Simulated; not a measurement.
Reactions of `[CH3][Sn][Cl]`.

Calculated with an electronic-structure code (gas phase, PBE0-D4/def2-TZVP geometries, no zero-point term in ΔE). CCSD(T)/CBS adds triple-zeta CCSD(T) − MP2 to the extrapolated MP2 energy (def2 sets, frozen cores). This one scheme is used for every species. DFT in def2-TZVPP. Elements past krypton have def2 core potentials. For Br, Ga, Ge, In, Sc, Sn outer-core shells are correlated without core-valence functions, which leaves a few kJ/mol of doubt a bond. Scalar relativity is left out up to krypton. One conformer a species, not always the lowest.

```tsv
reaction	r2SCAN-D4 (kJ/mol)
`[CH3][Sn][Cl]` + `[SiH3][O][Sc]([Cl])[Cl]` → `[SiH3][O][Sn][Cl]` + `[CH3][Sc]([Cl])[Cl]`	97
`[CH3][Sn][Cl]` + `OCCCF` → `[CH3][Sn][F]` + `OCCCCl`	17
`[CH3][Sn][Cl]` + `C=CCC` → `[CH3][Sn][CH3]` + `C=CCCl`	191
`[CH3][Sn][Cl]` + `CC(C)[O][In]([Cl])[Cl]` → `CC(C)[O][Sn][Cl]` + `[CH3][In]([Cl])[Cl]`	-80
`[CH3][Sn][Cl]` + `CO[CH2][ZnH]` → `C[O][Sn][Cl]` + `C[CH2][ZnH]`	-144
`[CH3][Sn][Cl]` + `[OH][Ga]([Br])[O][SiH3]` → `[CH3][Sn][Br]` + `[OH][Ga]([Cl])[O][SiH3]`	-4
`[CH3][Sn][Cl]` + `COB(N)F` → `C[O][Sn][CH3]` + `NB(F)Cl`	108
`[CH3][Sn][Cl]` + `C[S][GeH]` → `C[S][Sn][Cl]` + `[CH3][GeH]`	11
`[CH3][Sn][Cl]` + `O[Si](F)([SiH3])S` → `[CH3][Sn][SH]` + `O[Si](F)([SiH3])Cl`	-13
`[CH3][Sn][Cl]` + `C[CH2][Sn][CH2]C` → `C[CH2][Sn][CH3]` + `C[CH2][Sn][Cl]`	-1
```

Task: Give the CCSD(T)/CBS values in the same order. (Best estimate.)

Result: Computed: 100, 11, 186, -75, -143, -4, 109, 8, -13, -1 kJ/mol.

Largest T1 diagnostic: 0.017, for `C[O][Sn][CH3]`.

Wall times of runs on species here (6 to 15 atoms): PBE0-D4/def2-TZVPP single point (31 runs), 1.1 to 8.5 s each on 2 to 4 threads, plus one NVIDIA H100 GPU for 3 of the runs; PBE0-D4/def2-TZVP vibrational analysis (22 runs), 30 s to 2.9 min each on 2 to 4 threads, plus one NVIDIA H100 GPU for 2 of the runs. They ran on various AMD EPYC, Arm Neoverse and Intel Xeon processors (where recorded). Some hosts and some GPUs were shared, and the program was a development build.
